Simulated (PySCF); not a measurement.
In2(mu-Cl)2(F)4 (Cl2F4In2), SMILES [F][In]([F])[Cl].[F][In]([F])[Cl] (of the two monomers; the molecule is their bridged dimer), neutral, multiplicity 1. Atoms are numbered in the order given.

```xyz
8

In     0.0000     0.0000     1.8094
In     0.0000     0.0000    -1.8094
Cl    -1.7806     0.0000     0.0000
F      0.0000     1.7465     2.6618
F      0.0000    -1.7465     2.6618
Cl     1.7806     0.0000     0.0000
F      0.0000     1.7465    -2.6618
F      0.0000    -1.7465    -2.6618
```
Charge 0, spin multiplicity 1.

Geometry optimised at B3LYP-D3(BJ)/def2-SVP. The isomer is the one that the SMILES or the coordinates give; other isomers of the formula were not compared. The def2 effective core potentials stand for the cores of In; spin–orbit coupling is left out.

These are TDA-LC-ωPBE/def2-SVPD (PySCF 2.14.0) values and carry that method's errors.

Vertical excitations. Gas-phase values at a fixed geometry. State labels are in the subgroup D2h.

| state | symmetry | energy (eV) | λ (nm) | f | main pairs |
|---|---|---|---|---|---|
| S1 | B1g | 6.80 | 182 | 0.000 | HOMO−1→LUMO 45 %, HOMO−8→LUMO+1 26 %, HOMO−9→LUMO 21 % |
| S2 | B2g | 6.82 | 182 | 0.000 | HOMO−4→LUMO 58 %, HOMO→LUMO+1 23 %, HOMO−10→LUMO+1 12 % |
| S3 | B2u | 6.84 | 181 | 0.003 | HOMO−7→LUMO 39 %, HOMO−6→LUMO+1 31 %, HOMO−2→LUMO 21 % |
| S4 | Au | 6.85 | 181 | 0.000 | HOMO−8→LUMO 52 %, HOMO−9→LUMO+1 30 %, HOMO−1→LUMO+1 11 % |
| S5 | B3g | 6.87 | 181 | 0.000 | HOMO−6→LUMO 50 %, HOMO−7→LUMO+1 34 % |
| S6 | B1u | 6.93 | 179 | 0.254 | HOMO−3→LUMO 46 %, HOMO−5→LUMO+1 34 %, HOMO−11→LUMO 11 % |
| T1 | B1u | 6.25 | 198 | 0 | HOMO−3→LUMO 56 %, HOMO−5→LUMO+1 34 % |
| T2 | Ag | 6.27 | 198 | 0 | HOMO−5→LUMO 49 %, HOMO−3→LUMO+1 40 % |
Triplets are in the Tamm–Dancoff approximation.
